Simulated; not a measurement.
Results of a calculation; reference values are marked as such.
Question: All-electron atom: Cf+ in [Rn] 5f10 6d0.5 7p0.5 (fractional occupations, a model configuration). Level of theory: scalar-relativistic Kohn-Sham, PBE, spin-unpolarised, spherical densities, finite nucleus; Fermi nuclear charge, rms radius 5.84 fm (estimated from 0.836 A^(1/3) + 0.57 fm) (a radial shooting solver on a logarithmic mesh with Libxc functionals). Some entries of the table are withheld. Estimate them.

| orbital | occ. | eigenvalue (eV) | r(max) (bohr) | <1/r> (bohr^-1) |
|---|---|---|---|---|
| 1s | 2 | (1) | 0.007212 | 138.0 |
| 2s | 2 | -25974.49 | 0.04370 | 32.58 |
| 2p | 6 | -21074.78 | 0.03806 | 26.21 |
| 3s | 2 | -6693.981 | 0.1242 | 11.94 |
| 3p | 6 | -5353.348 | 0.1286 | 10.17 |
| 3d | 10 | -4299.383 | 0.1055 | 9.355 |
| 4s | 2 | -1771.360 | 0.2757 | 5.229 |
| 4p | 6 | -1334.449 | 0.2978 | 4.520 |
| 4d | 10 | -933.1450 | (2) | 4.080 |
| 4f | 14 | (3) | 0.2577 | 3.742 |
| 5s | 2 | -408.2756 | 0.5636 | 2.407 |
| 5p | 6 | -269.1846 | 0.6296 | 2.054 |
| 5d | 10 | -133.4107 | 0.7036 | 1.721 |
| 6s | 2 | (4) | (5) | 1.016 |
| 6p | 6 | -31.1495 | 1.446 | 0.7799 |
| 5f | 10 | -11.0264 | 0.8707 | 1.136 |
| 6d | 0.5 | (6) | 2.249 | 0.4234 |
| 7p | 0.5 | -5.4368 | 4.414 | 0.2432 |

Answer: 
(1) 1s eigenvalue (eV): -135493.1
(2) 4d r(max) (bohr): 0.3003
(3) 4f eigenvalue (eV): -522.1517
(4) 6s eigenvalue (eV): -63.0579
(5) 6s r(max) (bohr): 1.187
(6) 6d eigenvalue (eV): -6.7629

Cost: the calculation behind this took 0.22 s of wall time on one thread (processor not recorded).
